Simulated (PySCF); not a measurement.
Magnetic shielding above rings: a mixed set.

NICS = −σ at a ghost point: NICS(0) at the centroid of the ring atoms, NICS(1) 1 Å to either side along the normal of their mean plane, zz for the tensor component along that normal. Level: GIAO PBE0/pcSseg-1 (PySCF, non-relativistic, gas phase) on the GFN2-xTB geometries, one conformer each. Atom numbers follow the mapped SMILES.

Question: Order these rings by mean NICS(1)zz, lowest (most negative) first (ppm).
A. ring C2–C3–C4–O5–C6 in `[F:1][C@H:2]1[CH2:3][CH2:4][O:5][CH2:6]1`
B. ring C4–C5–C6–C7–C8–C9 in `[N:1]#[C:2][S:3][c:4]1[cH:5][cH:6][cH:7][cH:8][cH:9]1`
C. ring C2–C3–C4–C5–C6–C7 in `[F:1][c:2]1[cH:3][cH:4][cH:5][cH:6][c:7]1-[n:8]1[cH:9][p:10][cH:11][n:12]1`
D. ring C3–P4–C5–O10–C11 in `[CH:1]#[C:2][c:3]1[p:4][c:5]([C:6]([F:7])([F:8])[F:9])[o:10][c:11]1[CH3:12]`
E. ring C1–C2–C3–C7–C8–N9 in `[cH:1]1[cH:2][c:3]2[cH:4][cH:5][s:6][c:7]2[cH:8][n:9]1`
F. ring C3–C4–C5–C6–C9 in `[CH3:1]/[CH:2]=[C:3]1\[CH2:4][CH2:5][C@H:6]([CH2:7][F:8])[CH2:9]1`
G. ring C3–C4–Si5–Si7 in `[SiH3:1][CH2:2][C@@H:3]1[CH2:4][Si@@H:5]([SH:6])[SiH2:7]1`

Answer: E (-29.7), B (-28.7), C (-25.7), D (-22.2), A (-5.8), F (-4.2), G (5.5).

```csv
SMILES,ring,NICS(0),NICS(1),NICS(1)zz,HOMA,rms pucker (Å),ring atoms with four or more neighbours
c1cc2ccsc2cn1,6-membered ring with N; formal bonds all aromatic,-8.8,-11.8,-29.7,0.96,0.00,0
N#CSc1ccccc1,6-membered carbocycle; formal bonds all aromatic,-9.0,-11.4,-28.7,1.00,0.00,0
Fc1ccccc1-n1cpcn1,6-membered carbocycle; formal bonds all aromatic,-10.3,-10.8,-25.7,0.99,0.00,0
C#Cc1pc(C(F)(F)F)oc1C,5-membered ring with O and P; formal bonds all aromatic,-11.1,-10.5,-22.2,0.45,0.00,0
F[C@H]1CCOC1,5-membered ring with O; formal bonds all single,-6.5,-3.7,-5.8,–,0.16,4
C/C=C1\CC[C@H](CF)C1,5-membered carbocycle; formal bonds all single,-3.2,-3.3,-4.2,–,0.16,4
[SiH3]C[C@@H]1C[Si@@H](S)[SiH2]1,4-membered ring with 2 Si; formal bonds all single,0.5,-1.0,5.5,–,0.07,4
```

NICS(0) gives another order. The isotropic NICS(1) gives the same order. Over the 4 rings with a HOMA value its correlation coefficient with NICS(1)zz is -0.85. HOMA uses Krygowski's 1993 parameters; it is left out where a ring has a four-coordinate atom, a triple bond, no multiple bond or a kind of bond without parameters. NICS(1) and NICS(1)zz are means over the two faces.

Cost: 7 timed runs behind this (PBE0/pcSseg-1 NMR shielding; inputs of 13 to 22 atoms) took 12 to 63 s of wall time each (median 33 s), on one thread of Arm Neoverse V1 or Arm Neoverse V2 (where recorded). Some machines were shared with other jobs, which can slow a run.
